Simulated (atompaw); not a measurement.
## Si PAW (atompaw): all-electron and pseudo phase curves

```json
{"Element": "Si (Z = 14)", "Generator": "atompaw 4.2.0.5", "Type": "PAW", "Functional": "PBEsol", "Relativity": "scalar-relativistic", "Frozen core": "[He]", "Valence charge": "12", "Reference configuration": "2s2 2p6 3s2 3p2", "Partial waves": "2s (bound): rc 0.70 bohr; 3s (bound): rc 0.85 bohr; 2p (bound): rc 0.60 bohr; 3p (bound): rc 0.95 bohr; 3d channel at -0.15 Ry: rc 0.95 bohr; 3d channel at 2.6 Ry: rc 0.95 bohr", "Local potential": "troulliermartins scheme with l = 3 at 1 Ry, radius 0.80 bohr", "Core correction": "smooth core density matched at 0.85 bohr", "Augmentation charge": "sinc compensation charge, radius 0.70 bohr; PAW radius 0.95 bohr; waves and projectors: custom rrkj gramschmidtortho"}
```

The phase is arctan(r·u′/u) with u = r·R(r), unwrapped; energies in Ry, scanned from -12 to 5 Ry. A pole is an energy at which the radial function vanishes at the test radius. The pseudo phase is shifted by a multiple of π to meet the all-electron one at the reference energy, and phase errors are pseudo minus all-electron; the curves can meet again beyond the range given. Levels narrower than the energy grid can be missing from the lists of poles.

Q: For each channel, where are the poles, and over which energies does the pseudopotential scatter like the atom?

A:

```tsv
channel	radius (bohr)	reference energy (Ry)	poles, all-electron	poles, pseudo	unbroken range about the reference energy with phases within 0.05 rad	phase error 1 Ry above the reference energy (rad)
s	0.95	-0.79	-7.74	-7.74	the whole range	-0.000
p	0.95	-0.30	-4.98	-4.99	the whole range	-0.000
d	0.95	-0.15	none	none	the whole range	+0.000
```

Phases in the d channel:

| E (Ry) | all-electron | pseudo |
| --- | --- | --- |
| -12.00 | 1.289 | 1.289 |
| -11.52 | 1.284 | 1.284 |
| -11.04 | 1.279 | 1.279 |
| -10.56 | 1.274 | 1.274 |
| -10.08 | 1.268 | 1.268 |
| -9.60 | 1.262 | 1.262 |
| -9.12 | 1.256 | 1.256 |
| -8.64 | 1.250 | 1.250 |
| -8.16 | 1.243 | 1.243 |
| -7.68 | 1.235 | 1.235 |
| -7.20 | 1.228 | 1.228 |
| -6.72 | 1.219 | 1.219 |
| -6.24 | 1.210 | 1.210 |
| -5.76 | 1.201 | 1.201 |
| -5.28 | 1.190 | 1.190 |
| -4.80 | 1.179 | 1.179 |
| -4.32 | 1.168 | 1.168 |
| -3.84 | 1.155 | 1.155 |
| -3.36 | 1.141 | 1.141 |
| -2.88 | 1.125 | 1.125 |
| -2.40 | 1.109 | 1.109 |
| -1.92 | 1.090 | 1.090 |
| -1.44 | 1.070 | 1.070 |
| -0.96 | 1.047 | 1.047 |
| -0.48 | 1.021 | 1.021 |
| 0.00 | 0.993 | 0.993 |
| 0.48 | 0.960 | 0.960 |
| 0.96 | 0.923 | 0.923 |
| 1.44 | 0.881 | 0.881 |
| 1.92 | 0.832 | 0.832 |
| 2.40 | 0.775 | 0.774 |
| 2.88 | 0.708 | 0.708 |
| 3.36 | 0.629 | 0.629 |
| 3.84 | 0.536 | 0.536 |
| 4.32 | 0.426 | 0.426 |
| 4.80 | 0.299 | 0.299 |

The atompaw run behind this took 2.3 s of wall time on one thread (processor not recorded).
